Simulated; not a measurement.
Values are calculated unless marked as measured or tabulated.
All-electron atom: Pd4+ in [Kr] 4d6. Level of theory: scalar-relativistic Kohn-Sham, XLYP, spin-polarised, spherical densities, finite nucleus; open shells are filled with parallel spins first (spin-orbit coupling, left out, can overturn this in heavy ions); Fermi nuclear charge, rms radius 4.5318 fm (a radial shooting solver on a logarithmic mesh with Libxc functionals).

Normalised radial functions P(r) = r R(r), r in bohr:

r           4p up
0.005056   0.0128
0.007665   0.0265
0.01171    0.0543
0.01775    0.1050
0.02691    0.1891
0.04113    0.3051
0.06234    0.3975
0.0945     0.3399
0.1444    -0.0111
0.2189    -0.4986
0.3318    -0.5390
0.5071     0.2461
0.7686     1.0598
1.165      0.9648
1.78       0.3589
2.699      0.0507
4.091      0.0018
6.252      0.0000

4p up: eigenvalue -109.42 eV, 2 radial nodes at r = 0.143, 0.457 bohr, <r> = 1.01 bohr, 90 % of the charge inside 1.49 bohr.

Run time: the calculation behind this took 0.32 s (wall time) on one thread (processor not recorded).
